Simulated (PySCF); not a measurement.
Intended: H$_{5}$ClGaN (SMILES N.[Cl][GaH2]), singlet, at a GFN2-xTB geometry (such geometries of metal compounds can be far from the true shape), BHANDHLYP/6-31G, TDA in PySCF.

The PySCF input:
```python
from pyscf import gto, scf, dft, tdscf

mol = gto.Mole()
mol.atom = '''
    Ga   -0.371945   -0.398094    0.293021
    H     0.202844   -1.422217    1.306234
    H    -1.845003   -0.584732   -0.155397
    Cl    0.382334    1.539885    0.346647
    N     0.616155   -1.149985   -1.522194
    H     0.357048   -0.572219   -2.321863
    H     0.373848   -2.115765   -1.736078
    H     1.628787   -1.092308   -1.414171
'''
mol.basis = '6-31g'
mol.charge = 0
mol.spin = 0
mol.verbose = 4
mol.build()

mf = dft.RKS(mol)
mf.xc = 'bhandhlyp'
mf.kernel()
td = mf.TDA()
td.nstates = 5
td.max_cycle = 1
td.kernel()
td.analyze()
```

The log (banner, timings and long lists left out):

```
eigh lindep = 1e-12
eigh level_shift = 0
eigh max_cycle = 1

TD-SCF states [0, 1, 2, 3, 4] not converged.
Excitation energies (eV)
[6.87275594 7.58707834 8.22278714 8.66716157 8.67746293]

** Singlet excitation energies and oscillator strengths **
Excited State   1:      6.87276 eV    180.40 nm  f=0.0045
      30 -> 31       -0.70033
Excited State   2:      7.58708 eV    163.41 nm  f=0.0256
      30 -> 32       -0.69942
Excited State   3:      8.22279 eV    150.78 nm  f=0.1969
      28 -> 31        0.17284
      29 -> 31       -0.68566
Excited State   4:      8.66716 eV    143.05 nm  f=0.0075
      27 -> 31        0.70228
Excited State   5:      8.67746 eV    142.88 nm  f=0.0201
      28 -> 31        0.68566
      29 -> 31        0.17284

** Transition electric dipole moments (AU) **
state          X           Y           Z        Dip. S.      Osc.
  1        -0.1256      0.0513     -0.0896      0.0264      0.0045
  2        -0.2867      0.1173     -0.2047      0.1379      0.0256
  3        -0.1109      0.7773      0.6008      0.9775      0.1969
  4        -0.1449      0.0593     -0.1035      0.0352      0.0075
  5        -0.1911     -0.1694      0.1705      0.0943      0.0201

** Transition velocity dipole moments (imaginary part, AU) **
state          X           Y           Z        Dip. S.      Osc.
  1        -0.0386      0.0158     -0.0276      0.0025      0.0066
  2        -0.0944      0.0386     -0.0674      0.0149      0.0357
  3        -0.0407      0.1665      0.1525      0.0526      0.1161
  4        -0.0288      0.0118     -0.0206      0.0014      0.0029
  5        -0.0368     -0.0169      0.0418      0.0034      0.0071

** Transition magnetic dipole moments (imaginary part, AU) **
state          X           Y           Z
  1         0.3621      0.7672     -0.0678
  2         0.5841     -0.1207     -0.8876
  3         0.4390     -0.1795      0.3133
  4         0.2020      0.4463     -0.0278
  5         0.6151     -0.2514      0.4389
```

Question: Why isn't this the intended calculation, and what should change?

Answer: td.max_cycle is too small. The run doesn't converge: `TD-SCF states [0, 1, 2, 3, 4] not converged.`. Mend: leave the default.
```diff
 td.nstates = 5
-td.max_cycle = 1
 td.kernel()
```
The mended run converges to excitation energies of 6.79, 7.49, 7.99, 8.34 and 8.47 eV. The ground-state SCF energy, -2442.42685 Eh, is the same in both runs.
